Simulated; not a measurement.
Results of a calculation; reference values are marked as such.
Ionisation ladder of silver, from Ag XXIII to Ag XLIV. Each ion is in the ground configuration listed by NIST, and IE = E(next ion) - E(this ion). Code: a radial shooting solver on a logarithmic mesh with Libxc functionals. Model: Dirac Kohn-Sham, BLYP, spin-unpolarised, spherical densities, finite nucleus; open shells fill j = l - 1/2 first; Fermi nuclear charge, rms radius 4.5454 fm.

species     configuration  E (hartree)  IE, Delta-SCF (eV)  <r> HOMO (bohr)  IE, NIST (eV)       kind  error (eV)
Ag XXIII         [Ar] 3d7  -5065.55100              1085.0            0.321           1082     theory        +3.0
Ag XXIV          [Ar] 3d6  -5025.67699              1154.7            0.317           1149     theory        +5.7
Ag XXV           [Ar] 3d5  -4983.24117              1226.0            0.312           1231     theory        -5.0
Ag XXVI          [Ar] 3d4  -4938.18743              1307.1            0.305           1308     theory        -0.9
Ag XXVII         [Ar] 3d3  -4890.15195              1381.9            0.301           1382     theory        -0.1
Ag XXVIII        [Ar] 3d2  -4839.36839              1458.1            0.297           1460     theory        -1.9
Ag XXIX          [Ar] 3d1  -4785.78306              1535.8            0.293           1535     theory        +0.8
Ag XXX               [Ar]  -4729.34366              1750.8            0.328           1747  semi-emp.        +3.8
Ag XXXI      [Ne] 3s2 3p5  -4665.00473              1820.9            0.325           1811  semi-emp.       +10.4
Ag XXXII     [Ne] 3s2 3p4  -4598.08606              1891.8            0.323           1888  semi-emp.        +3.8
Ag XXXIII    [Ne] 3s2 3p3  -4528.56444              1963.2            0.320           1979  semi-emp.       -15.8
Ag XXXIV     [Ne] 3s2 3p2  -4456.41972              2080.0            0.310           2077  semi-emp.        +3.0
Ag XXXV      [Ne] 3s2 3p1  -4379.98284              2153.8            0.308           2131  semi-emp.       +22.8
Ag XXXVI         [Ne] 3s2  -4300.83340              2306.6            0.321           2302  semi-emp.        +4.6
Ag XXXVII        [Ne] 3s1  -4216.06773              2374.9            0.319         2372.0  semi-emp.        +2.9
Ag XXXVIII           [Ne]  -4128.79185              5561.1            0.116           5558  semi-emp.        +3.1
Ag XXXIX     [He] 2s2 2p5  -3924.42366              5761.6            0.115           5753  semi-emp.        +8.6
Ag XL        [He] 2s2 2p4  -3712.68726              5964.2            0.114           5966  semi-emp.        -1.8
Ag XLI       [He] 2s2 2p3  -3493.50704              6168.5            0.113           6170  semi-emp.        -1.5
Ag XLII      [He] 2s2 2p2  -3266.81834              6578.1            0.108           6551  semi-emp.       +27.1
Ag XLIII     [He] 2s2 2p1  -3025.07889              6793.0            0.107           6785  semi-emp.        +8.0
Ag XLIV          [He] 2s2  -2775.44175              7102.0            0.126           7082  semi-emp.       +20.0

Reference values: NIST Atomic Spectra Database (exp. = measured, semi-emp. = semi-empirical, theory = theoretical value adopted there). Errors are taken from the NIST values before rounding. The ionisation energy per charge of the ion left behind rises most, in proportion, at Ag XXXVIII ([Ne]), from 64.186 to 146.35 eV. Against the entries that are not theoretical the mean signed error is +0.2 % and the largest +1.1 %. Spin polarisation and multiplet splitting are left out, so open shells lie too high by an amount that depends on their filling.

Beside tabulated values, note that spin-unpolarised runs miss the spin-polarisation part of the exchange energy of open shells.

Cost: 23 timed runs behind this needed 0.02 to 0.08 s of wall time each (median 0.05 s), on one thread (processor not recorded).
